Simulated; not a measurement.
Reactions of `O=CN[SiH3]`.

Calculated with an electronic-structure code (gas phase, PBE0-D4/def2-TZVP geometries, no zero-point term in ΔE). CCSD(T)/CBS adds triple-zeta CCSD(T) − MP2 to the extrapolated MP2 energy (def2 sets, frozen cores). This one scheme is used for every species. DFT in def2-TZVPP. B3LYP here is the variant with VWN-RPA as its local correlation; programs differ in this. def2 core potentials past Kr. For Br, Sn outer-core shells are correlated without core-valence functions, which leaves a few kJ/mol of doubt a bond. Scalar relativity is left out up to krypton. Each species was taken in one conformer, which may not be the lowest.

```
                                                                reaction  CCSD(T)/CBS(def2) (kcal/mol)
`O=CN[SiH3]` + `N[SiH2][Si](N)(O)O` → `O=CN[SiH2]O` + `N[SiH2][SiH](N)O`                             ?
                     `O=CN[SiH3]` + `CC(F)CF` → `CC(F)[SiH3]` + `O=CNCF`                             ?
       `O=CN[SiH3]` + `Br[SiH]1BC1` → `[SiH3][C@H]1B[Si@@H]1Br` + `NC=O`                           6.6
             `O=CN[SiH3]` + `N[SiH](F)Br` → `F[SiH](Br)N[SiH3]` + `NC=O`                          -0.5
          `O=CN[SiH3]` + `C[O][AlH][SH]` → `C[O][AlH][S][SiH3]` + `NC=O`                          -2.1
                         `O=CN[SiH3]` + `CC#CS` → `CC#CS[SiH3]` + `NC=O`                          -1.8
                           `O=CN[SiH3]` + `OBCO` → `OCBO[SiH3]` + `NC=O`                          -5.5
               `O=CN[SiH3]` + `[SiH3]OBCl` → `[SiH3][SiH2]OBCl` + `NC=O`                          14.4
 `O=CN[SiH3]` + `[SiH3]C1O[SiH2]1` → `O=CC1([SiH3])O[SiH2]1` + `N[SiH3]`                           8.0
                `O=CN[SiH3]` + `[OH][SnH3]` → `O=C[O][SnH3]` + `N[SiH3]`                             ?
```

(1) Fill in the missing values. (Best estimate.)

Largest T1 diagnostic: 0.017, for `O=C[O][SnH3]`.

Answers

(1) The program gave: `O=CN[SiH3]` + `N[SiH2][Si](N)(O)O` → `O=CN[SiH2]O` + `N[SiH2][SiH](N)O`: +2.3 kcal/mol; `O=CN[SiH3]` + `CC(F)CF` → `CC(F)[SiH3]` + `O=CNCF`: +22.3 kcal/mol; `O=CN[SiH3]` + `[OH][SnH3]` → `O=C[O][SnH3]` + `N[SiH3]`: -4.8 kcal/mol.

Wall times of runs on species here (6 to 14 atoms): PBE0-D4/def2-TZVPP single point (25 runs), 0.3 to 7.5 s each on 2 to 4 threads, plus one NVIDIA H100 GPU for one of the runs; PBE0-D4/def2-TZVP relaxation (25 runs), 1.9 to 81 s each on 2 to 4 threads, plus one NVIDIA H100 GPU for one of the runs; CCSD(T)/def2-TZVPP single point (25 runs), 1.8 s to 7.9 min each on 2 to 4 threads, plus one NVIDIA H100 GPU for 3 of the runs; PBE0-D4/def2-TZVP vibrational analysis (17 runs), 7 s to 4.9 min each on 2 to 4 threads. They ran on various AMD EPYC, Arm Neoverse and Intel Xeon processors (where recorded). Some hosts and some GPUs were shared with other jobs. The program was a development build.
